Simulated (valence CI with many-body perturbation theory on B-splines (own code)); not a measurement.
## Sg XCII in three bases

Calculated by relativistic CI+MBPT: five valence electrons over a frozen Dirac-Fock core [Ne], radial functions for each j: 9 s, 9 p, 8 d, 6 f, 3 g, 1 h, with the one-electron correlation potential Σ1, the two-electron term Σ2, the three-electron term Σ3, Breit, model QED; selected CI, second order for the rest, scaled by the run's own slope (own B-spline code, finite nucleus).

The last digits are not significant, and no measured levels were compared; by estimate large intervals hold to a few tenths of a per cent, small ones and those within an open d or f shell to about a per cent. Among the levels kept, up to 1300 cm⁻¹ of a level comes from second order outside the variational space, and about a tenth of that is noise between levels of different J, which matters for small intervals.

The reference run has the lowest level (3s^2 3p1/2^2 3p3/2) J=3/2 and an ionisation energy of 14190.8 eV. Its largest variational space holds 19999 state functions.

Levels are named by their leading jj configuration (3d3/2^4 stands for four electrons in 3d with j = 3/2), which in mixed levels can hold well under half, so a name can repeat and another be missing. Letters in brackets count levels of one name in rising energy.

Changed runs:
A. basis 6 s, 6 p, 5 d, 3 f, 1 g
B. basis 5 s, 5 p, 4 d, 2 f

Excitation energies of the reference run in cm⁻¹, and shifts in cm⁻¹:

```csv
Level,Reference,A,B
(3s^2 3p1/2^2 3d3/2) J=3/2,2966320,+289,+716
(3s^2 3p1/2^2 3d5/2) J=5/2,6564660,+450,+1125
(3s^2 3p1/2 3p3/2^2) J=3/2,17458300,-59,-462
(3s^2 3p1/2 3p3/2^2) J=5/2,17585700,+127,+111
(3s^2 3p1/2 3p3/2^2) J=1/2,17792900,+67,+189
(3s 3p1/2^2 3p3/2^2) J=5/2,20030900,-140,-635
(3s^2 3p1/2 3p3/2 3d3/2) J=3/2 [a],20272200,+11,-345
(3s^2 3p1/2 3p3/2 3d3/2) J=5/2 [a],20360200,+233,+172
(3s^2 3p1/2 3p3/2 3d3/2) J=1/2 [a],20376400,-3.2,-235
(3s^2 3p1/2 3p3/2 3d3/2) J=1/2 [b],20442700,+40,-82
(3s^2 3p1/2 3p3/2 3d3/2) J=3/2 [b],20459300,+159,+133
(3s^2 3p1/2 3p3/2 3d3/2) J=7/2,20497700,+494,+1073
Ionisation energy (eV),14190.8,-0.037,-0.16
```

Time and hardware: 3 timed runs behind this needed 17 to 34 s of wall time each, on one thread of Arm Neoverse V1. The hosts were shared with other jobs, which can slow a run.
